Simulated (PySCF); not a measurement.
silylphosphine (H$_{5}$PSi), singlet, at a GFN2-xTB geometry.

Here is a job for PySCF.
```python
from pyscf import gto, scf, ci

mol = gto.M(
    atom='''
Si   -1.058468    0.091799    0.221558
P     1.099533   -0.072406   -0.339917
H    -1.783741   -0.885060   -0.589350
H    -1.478363    1.454937   -0.099984
H    -1.306348   -0.172699    1.640990
H     1.320502   -1.267441    0.319932
H     1.573497    0.671163    0.725354
''',
    basis='6-31g**',
    charge=0,
    spin=0,
    verbose=4,
)

mf = scf.RHF(mol)
mf.kernel()

myci = ci.CISD(mf)
myci.kernel()
print('E(CISD) = %.10f' % myci.e_tot)
```

Q: What does this run give for the SCF-reference HOMO-LUMO gap, total energy?

A: 
```yaml
SCF-reference HOMO-LUMO gap: 13.56 eV
total_energy: -632.7869 Eh
```
